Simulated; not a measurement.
## Nudged elastic band run: BCl$_{2}$H$_{3}$OS

The input (input.yaml):

```yaml
crystal:
  periodic: [false, false, false]
  atoms:
    - { symbol: B, position_ang: [0.05569, -0.537095, 0.063892] }
    - { symbol: Cl, position_ang: [-0.352513, -1.126483, 1.678129] }
    - { symbol: Cl, position_ang: [1.743006, -0.437155, -0.414802] }
    - { symbol: O, position_ang: [-0.879318, -0.221814, -0.822457] }
    - { symbol: H, position_ang: [-1.773337, -0.264519, -0.487646] }
    - { symbol: S, position_ang: [0.199089, 2.653741, 1.291386] }
    - { symbol: H, position_ang: [1.287167, 2.379888, 0.558719] }
    - { symbol: H, position_ang: [0.651416, 1.958937, 2.344678] }
basis:
  gaussian: { orbitals: def2-SVP }
hamiltonian:
  xc: { name: BHLYP }
  dispersion: d4
neb:
  order_check: false
  images: 5
  f_tol: 0.05
  max_iterations: 60
  final_atoms:
    - { symbol: B, position_ang: [0.07770869, 0.6170081, -0.28043726] }
    - { symbol: Cl, position_ang: [-0.06352684, -0.52849666, 3.03475527] }
    - { symbol: Cl, position_ang: [1.4806106, -0.32922838, -0.79138116] }
    - { symbol: O, position_ang: [-1.16637337, 0.18961871, -0.484626] }
    - { symbol: H, position_ang: [-1.23595958, -0.67172659, -0.8923756] }
    - { symbol: S, position_ang: [0.26557275, 2.22859228, 0.53914256] }
    - { symbol: H, position_ang: [1.60463368, 2.24347645, 0.55044379] }
    - { symbol: H, position_ang: [-0.03146593, 0.65625608, 2.53637741] }
  initial_path:
    images:
      - { positions_ang: [[0.05569, -0.537095, 0.063892], [-0.352513, -1.126483, 1.678129], [1.743006, -0.437155, -0.414802], [-0.879318, -0.221814, -0.822457], [-1.773337, -0.264519, -0.487646], [0.199089, 2.653741, 1.291386], [1.287167, 2.379888, 0.558719], [0.651416, 1.958937, 2.344678]] }
      - { positions_ang: [[0.04519522, -0.36398999, 0.0473601], [-0.26903153, -0.73003536, 1.85848991], [1.72380866, -0.3134815, -0.55018246], [-0.97105966, -0.15873368, -0.80140289], [-1.74376841, -0.46518082, -0.50848818], [0.29052296, 2.44479658, 1.0800685], [1.34708935, 2.25297215, 0.92027394], [0.5084434, 1.73915262, 2.16578008]] }
      - { positions_ang: [[0.03470044, -0.19088499, 0.0308282], [-0.18555006, -0.33358773, 2.03885082], [1.70461133, -0.189808, -0.68556292], [-1.06280133, -0.09565336, -0.78034879], [-1.71419981, -0.66584265, -0.52933035], [0.38195693, 2.23585217, 0.868751], [1.40701171, 2.12605631, 1.28182888], [0.36547081, 1.51936825, 1.98688215]] }
      - { positions_ang: [[0.02420565, -0.01777998, 0.01429631], [-0.1020686, 0.06285991, 2.21921173], [1.68541399, -0.06613449, -0.82094338], [-1.15454299, -0.03257304, -0.75929468], [-1.68463122, -0.86650447, -0.55017253], [0.47339089, 2.02690775, 0.6574335], [1.46693406, 1.99914046, 1.64338382], [0.22249821, 1.29958387, 1.80798423]] }
      - { positions_ang: [[0.04204, 0.19381604, -0.08394822], [-0.08922134, -0.13425895, 2.49105957], [1.6171462, -0.15383246, -0.8110893], [-1.15848645, 0.04149087, -0.66773845], [-1.53507401, -0.80157851, -0.66424022], [0.40411818, 2.09413593, 0.61800319], [1.51283393, 2.08058579, 1.27907048], [0.1378435, 1.08514127, 2.05078195]] }
      - { positions_ang: [[0.05987434, 0.40541207, -0.18219274], [-0.07637409, -0.3313778, 2.76290742], [1.5488784, -0.24153042, -0.80123523], [-1.16242991, 0.11555479, -0.57618222], [-1.38551679, -0.73665255, -0.77830791], [0.33484546, 2.16136411, 0.57857288], [1.55873381, 2.16203112, 0.91475713], [0.05318878, 0.87069868, 2.29357968]] }
      - { positions_ang: [[0.07770869, 0.6170081, -0.28043726], [-0.06352684, -0.52849666, 3.03475527], [1.4806106, -0.32922838, -0.79138116], [-1.16637337, 0.18961871, -0.484626], [-1.23595958, -0.67172659, -0.8923756], [0.26557275, 2.22859228, 0.53914256], [1.60463368, 2.24347645, 0.55044379], [-0.03146593, 0.65625608, 2.53637741]] }
```

Command:

```bash
$ dft run input.yaml --threads 2 --pin off --max-ram 3072MiB --backend cpu --events-out ev --progress --plain --runs-dir out
```

Output, in part (warnings, iteration lines, the closing report on the highest movable image, with atoms numbered from 0):

```
NEB end point (image 0): max|allowed force component| = 1.596e-2 eV/Å (the criterion of neb.relax_end_points is 1.000e-2)
NEB end point (image 6): max|allowed force component| = 2.660e-2 eV/Å (the criterion of neb.relax_end_points is 1.000e-2)
NEB iter   1: max|band force component| = 1.424e1 eV/Å  barrier→ = 5.4307 eV  barrier← = 5.2284 eV  Δτ_max = 0.2000 Å  (187 SCF iters)
NEB iter   2: max|band force component| = 4.428e0 eV/Å  barrier→ = 3.0351 eV  barrier← = 2.8328 eV  Δτ_max = 0.2000 Å  (172 SCF iters)
NEB iter   3: max|band force component| = 1.706e0 eV/Å  barrier→ = 1.8943 eV  barrier← = 1.6920 eV  Δτ_max = 0.2000 Å  (155 SCF iters)
NEB iter   4: max|band force component| = 1.358e0 eV/Å  barrier→ = 1.6121 eV  barrier← = 1.4098 eV  Δτ_max = 0.2000 Å  (150 SCF iters)
NEB iter   5: max|band force component| = 2.517e0 eV/Å  barrier→ = 1.4139 eV  barrier← = 1.2116 eV  Δτ_max = 0.0996 Å  (149 SCF iters)
NEB iter   6: max|band force component| = 7.138e-1 eV/Å  barrier→ = 1.2872 eV  barrier← = 1.0849 eV  Δτ_max = 0.2000 Å  (151 SCF iters)
NEB iter   7: max|band force component| = 1.023e0 eV/Å  barrier→ = 1.5441 eV  barrier← = 1.3418 eV  Δτ_max = 0.0994 Å  (151 SCF iters)
NEB iter   8: max|band force component| = 7.419e-1 eV/Å  barrier→ = 1.5507 eV  barrier← = 1.3484 eV  Δτ_max = 0.1005 Å  (154 SCF iters)
NEB iter   9: max|band force component| = 1.105e0 eV/Å  barrier→ = 1.5997 eV  barrier← = 1.3974 eV  Δτ_max = 0.0504 Å  (153 SCF iters)
NEB iter  10: max|band force component| = 1.170e0 eV/Å  barrier→ = 1.5458 eV  barrier← = 1.3435 eV  Δτ_max = 0.0250 Å  (153 SCF iters)
NEB iter  11: max|band force component| = 7.265e-1 eV/Å  barrier→ = 1.4870 eV  barrier← = 1.2847 eV  Δτ_max = 0.0251 Å  (158 SCF iters)
NEB iter  12: max|band force component| = 7.651e-1 eV/Å  barrier→ = 1.4391 eV  barrier← = 1.2368 eV  CI = image 3  Δτ_max = 0.0503 Å  (160 SCF iters)
NEB iter  13: max|band force component| = 5.490e-1 eV/Å  barrier→ = 1.5214 eV  barrier← = 1.3191 eV  CI = image 3  Δτ_max = 0.0816 Å  (155 SCF iters)
NEB iter  14: max|band force component| = 2.282e-1 eV/Å  barrier→ = 1.5435 eV  barrier← = 1.3412 eV  CI = image 3  Δτ_max = 0.0994 Å  (154 SCF iters)
NEB iter  15: max|band force component| = 2.938e-1 eV/Å  barrier→ = 1.5417 eV  barrier← = 1.3394 eV  CI = image 3  Δτ_max = 0.0502 Å  (148 SCF iters)
NEB iter  16: max|band force component| = 1.552e-1 eV/Å  barrier→ = 1.5388 eV  barrier← = 1.3365 eV  CI = image 3  Δτ_max = 0.0500 Å  (144 SCF iters)
NEB iter  17: max|band force component| = 2.667e-1 eV/Å  barrier→ = 1.5340 eV  barrier← = 1.3317 eV  CI = image 3  Δτ_max = 0.0250 Å  (158 SCF iters)
NEB iter  18: max|band force component| = 1.304e-1 eV/Å  barrier→ = 1.5311 eV  barrier← = 1.3288 eV  CI = image 3  Δτ_max = 0.0431 Å  (160 SCF iters)
NEB iter  19: max|band force component| = 1.493e-1 eV/Å  barrier→ = 1.5257 eV  barrier← = 1.3234 eV  CI = image 3  Δτ_max = 0.0215 Å  (150 SCF iters)
NEB iter  20: max|band force component| = 1.059e-1 eV/Å  barrier→ = 1.5231 eV  barrier← = 1.3208 eV  CI = image 3  Δτ_max = 0.0216 Å  (150 SCF iters)
NEB iter  21: max|band force component| = 5.635e-2 eV/Å  barrier→ = 1.5208 eV  barrier← = 1.3185 eV  CI = image 3  Δτ_max = 0.0431 Å  (152 SCF iters)
NEB iter  22: max|band force component| = 9.967e-2 eV/Å  barrier→ = 1.5172 eV  barrier← = 1.3149 eV  CI = image 3  Δτ_max = 0.0215 Å  (149 SCF iters)
NEB iter  23: max|band force component| = 7.342e-2 eV/Å  barrier→ = 1.5159 eV  barrier← = 1.3136 eV  CI = image 3  Δτ_max = 0.0215 Å  (152 SCF iters)
NEB iter  24: max|band force component| = 1.446e-1 eV/Å  barrier→ = 1.5147 eV  barrier← = 1.3124 eV  CI = image 3  Δτ_max = 0.0108 Å  (158 SCF iters)
NEB iter  25: max|band force component| = 8.722e-2 eV/Å  barrier→ = 1.5143 eV  barrier← = 1.3120 eV  CI = image 3  Δτ_max = 0.0108 Å  (139 SCF iters)
NEB iter  26: max|band force component| = 1.420e-1 eV/Å  barrier→ = 1.5138 eV  barrier← = 1.3115 eV  CI = image 3  Δτ_max = 0.0054 Å  (138 SCF iters)
NEB iter  27: max|band force component| = 3.830e-2 eV/Å  barrier→ = 1.5136 eV  barrier← = 1.3113 eV  CI = image 3  Δτ_max = 0.0108 Å  (129 SCF iters)
NEB iter  28: max|band force component| = 3.251e-2 eV/Å  barrier→ = 1.5132 eV  barrier← = 1.3109 eV  CI = image 3  Δτ_max = 0.0215 Å  (26 SCF iters)
NEB iter  29: max|band force component| = 3.944e-2 eV/Å  barrier→ = 1.5126 eV  barrier← = 1.3103 eV  CI = image 3  Δτ_max = 0.0000 Å  (170 SCF iters)
Total energy: -38640.81317429 eV, -1420.0236924712 hartree
Atom 0 at     0.209078     0.194479     0.020927 Å, force    -0.009802    -0.006791     0.010694 eV/Å
Atom 1 at    -0.112568    -0.559195     2.113752 Å, force     0.003197     0.011713    -0.012366 eV/Å
Atom 2 at     1.824986    -0.295243    -0.507240 Å, force     0.008428    -0.003721    -0.005955 eV/Å
Atom 3 at    -0.854077    -0.199307    -0.695528 Å, force     0.002715    -0.001634     0.019752 eV/Å
Atom 4 at    -1.713514    -0.046556    -0.312381 Å, force    -0.003715     0.002760    -0.016762 eV/Å
Atom 5 at     0.150127     2.064957     0.743776 Å, force    -0.001194     0.015495    -0.007708 eV/Å
Atom 6 at     1.470414     2.208066     0.926452 Å, force    -0.000251     0.000557    -0.000859 eV/Å
Atom 7 at    -0.043246     1.038299     1.922141 Å, force     0.000621    -0.018379     0.013203 eV/Å
Dipole moment:    -0.189617     0.603174     0.114804 e Å
```

The forces met the threshold. The band force fell under the threshold earlier too, but the program's further tests of the path sent the band on. The profile has 2 maxima (images 3, 5) with wells between them (image 4): this band takes more than one step, which may be the mechanism or a detour left from its start path. A vibrational analysis at the climbing image gives one clearly imaginary mode, 1059i cm⁻¹: a first-order saddle point. The orbitals stay closed-shell, which can raise the energy where a bond breaks towards radicals; this wasn't checked here.

Final band (atoms are numbered from 1 in the order of the input):

```tsv
image	path coordinate (Å)	energy (kJ/mol)	B1–Cl2 (Å)	S6–H8 (Å)	B1–S6 (Å)
0	0.00	0.0	1.77	1.34	3.42
1	0.76	2.0	1.77	1.34	3.35
2	1.52	40.7	1.83	1.35	2.68
3	2.28	145.9	2.25	1.57	2.01
4	3.26	33.3	3.20	2.35	1.84
5	4.26	45.0	3.21	2.55	1.82
6	5.26	19.5	3.51	2.56	1.82
```

The run took 8 min on 2 threads of Intel(R) Xeon(R) Platinum 8259CL CPU @ 2.50GHz (Skylake/Cascade Lake), on a shared host, peak memory 0.26 GiB.
